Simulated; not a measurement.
`CC(C)(C(=O)c1ccccc1)S(C)(=O)=O` was relaxed with PBE0-D4 (def2-SVP) in these states: charge -1 doublet, neutral singlet. The geometries follow in no particular order.

A:

```xyz
29

C    -1.2069   -0.0011   -2.4171
C    -0.8816   -0.2947   -0.9562
C    -1.9957    0.2135   -0.0461
C     0.5362    0.2219   -0.6287
O     1.3785    0.1867   -1.5010
C     0.8611    0.8395    0.6893
C     0.4822    0.2923    1.9220
C     0.8770    0.9132    3.1041
C     1.6302    2.0858    3.0680
C     2.0205    2.6261    1.8426
C     1.6530    1.9957    0.6592
S    -0.8795   -2.1267   -0.7237
C     0.2804   -2.7848   -1.9040
O    -0.3435   -2.3968    0.6142
O    -2.2136   -2.6073   -1.0825
H    -0.3674   -0.2554   -3.0757
H    -2.1072   -0.5563   -2.7161
H    -1.4079    1.0746   -2.5337
H    -2.9663   -0.1282   -0.4308
H    -1.8956   -0.1358    0.9878
H    -1.9845    1.3135   -0.0364
H    -0.0648   -0.6515    1.9477
H     0.5976    0.4714    4.0633
H     1.9250    2.5752    3.9996
H     2.6216    3.5375    1.8106
H     1.9716    2.3909   -0.3077
H     0.3482   -3.8497   -1.6432
H    -0.1195   -2.6616   -2.9167
H     1.2508   -2.2879   -1.7886
```

B:

```xyz
29

C    -0.0742    2.6964   -0.6978
C    -0.1760    1.3975    0.0981
C     0.5815    1.5568    1.4142
C     0.1781    0.2103   -0.8115
O    -0.0202    0.3861   -2.0566
C     0.7466   -1.0264   -0.3262
C     0.6628   -1.5581    0.9936
C     1.2647   -2.7628    1.3270
C     1.9627   -3.5219    0.3771
C     2.0012   -3.0479   -0.9449
C     1.4019   -1.8506   -1.2912
S    -1.9567    1.2428    0.6104
C    -2.8348    0.9552   -0.9238
O    -2.1094    0.0350    1.4370
O    -2.4508    2.5169    1.1717
H    -0.5017    2.5564   -1.6983
H    -0.5644    3.5227   -0.1625
H     0.9923    2.9361   -0.8344
H     0.3092    2.5119    1.8895
H     0.3798    0.7530    2.1287
H     1.6607    1.5565    1.1996
H     0.0361   -1.0623    1.7328
H     1.1602   -3.1391    2.3509
H     2.4331   -4.4707    0.6499
H     2.5126   -3.6340   -1.7166
H     1.4156   -1.4819   -2.3190
H    -3.8022    0.5350   -0.6191
H    -2.9649    1.9180   -1.4320
H    -2.2440    0.2690   -1.5466
```

Q: Judge from the bond lengths which geometry belongs to which state (an estimate).

A: A is the neutral singlet (C4–O5 1.213 Å, C4–C6 1.491 Å, C6–C11 1.402 Å); B is the charge -1 doublet (C4–O5 1.273 Å, C4–C6 1.445 Å, C6–C11 1.428 Å).

At PBE0-D4/def2-SVP the highest occupied level of the relaxed charge -1 doublet lies above zero (up to 0.60 eV). By energy differences its removal costs 0.69 eV (each at its own geometry, to the charge 0 singlet, at PBE0-D4/def2-SVP); self-interaction error and the lack of diffuse functions both raise the level.

Run times: of two timed runs behind this (PBE0-D4/def2-SVP relaxation; inputs of 29 atoms), the shorter took 3.5 min of wall time and the longer 5.9 min, on 4 threads of AMD EPYC 7R43. Launch command: `dft run in.yaml --threads 4 --pin off --events-out ev --progress --plain --max-ram 6963MiB`. The hosts were shared with other jobs. The program was a development build.
